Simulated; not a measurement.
Values are calculated unless marked as measured or tabulated.
Cm3+, 93 electrons, occupied as [Rn] 5f7. Level of theory: non-relativistic Kohn-Sham, PBE, spin-unpolarised, spherical densities, point nucleus; relativity is left out, which matters for an element this heavy (a radial shooting solver on a logarithmic mesh with Libxc functionals).

X-ray form factor f0, the Fourier transform of the density (f0(0) = 93):

sin(theta)/lambda (1/angstrom),f0 (electrons)
0.05,92.047
0.1,89.371
0.15,85.450
0.2,80.870
0.25,76.146
0.3,71.620
0.4,63.692
0.5,57.183
0.6,51.687
0.8,42.897
1,36.422
1.25,30.276
1.5,25.202
2,17.779

Timing: the calculation behind this took 0.15 s on one thread (processor not recorded).
